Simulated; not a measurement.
Reactions of `O[SiH](Cl)O[SiH2]Cl`.

Calculated with an electronic-structure code (gas phase, PBE0-D4/def2-TZVP geometries, no zero-point term in ΔE). CCSD(T)/CBS adds triple-zeta CCSD(T) − MP2 to the extrapolated MP2 energy (def2 sets, frozen cores). This one scheme is used for every species. Double bonds are as drawn, so ΔE can hold a change between cis and trans. Open shells (•) are unrestricted, without spin–orbit coupling. For Br, Ge, Se outer-core shells are correlated without core-valence functions, which leaves a few kJ/mol of doubt a bond. Scalar relativity is left out up to krypton. Each species was taken in one conformer, which may not be the lowest.

Q: Order these by ΔE at CCSD(T)/CBS, lowest first. (Best estimate.)
A. `O[SiH](Cl)O[SiH2]Cl` + `CBCC` → `CB[SiH](O)Cl` + `CCO[SiH2]Cl`
B. `O[SiH](Cl)O[SiH2]Cl` + `C[Se]B(F)F` → `O[Si@@H](Cl)O[Si@H](F)Cl` + `C[Se]BF`
C. `O[SiH](Cl)O[SiH2]Cl` + `FC1(Br)C[SiH2]1` → `O[SiH](F)O[SiH2]Cl` + `ClC1(Br)C[SiH2]1`
D. `O[SiH](Cl)O[SiH2]Cl` + `O[SiH2][SiH2][GeH3]` → `O[SiH2][SiH2][SiH2]Cl` + `O[SiH](Cl)[O][GeH3]`
E. `O[SiH](Cl)O[SiH2]Cl` + `CO[Si](O)(F)F` → `O[SiH](Cl)O[Si](O)(F)F` + `CO[SiH2]Cl`
F. `O[SiH](Cl)O[SiH2]Cl` + `C/C=[N]\[GeH3]` → `C/C=N\[SiH2]Cl` + `O[SiH](Cl)[O][GeH3]`
G. `O[SiH](Cl)O[SiH2]Cl` + CH₃SH → `Cl[SiH2]O[SiH2]Cl` + `OCS`
H. `O[SiH](Cl)O[SiH2]Cl` + `[OH]`• → `O[SiH](Cl)O[SiH]Cl`• + H₂O

A: H (-1.14 eV), C (-0.81 eV), B (-0.16 eV), E (-0.03 eV), F (+0.28 eV), D (+1.07 eV), G (+2.19 eV), A (+2.47 eV).

Largest T1 diagnostic: 0.013, for `C/C=[N]\[GeH3]`.

Wall times of runs on species here (2 to 13 atoms): PBE0-D4/def2-TZVP relaxation (24 runs), 0.8 s to 7.6 min each on 2 to 4 threads, plus one NVIDIA H100 GPU for 4 of the runs; PBE0-D4/def2-TZVP vibrational analysis (14 runs), 0.8 s to 5.1 min each on 2 to 4 threads, plus one NVIDIA H100 GPU for one of the runs. They ran on various AMD EPYC, Arm Neoverse and Intel Xeon processors (where recorded). Some hosts and some GPUs were shared with other jobs. The program was a development build.
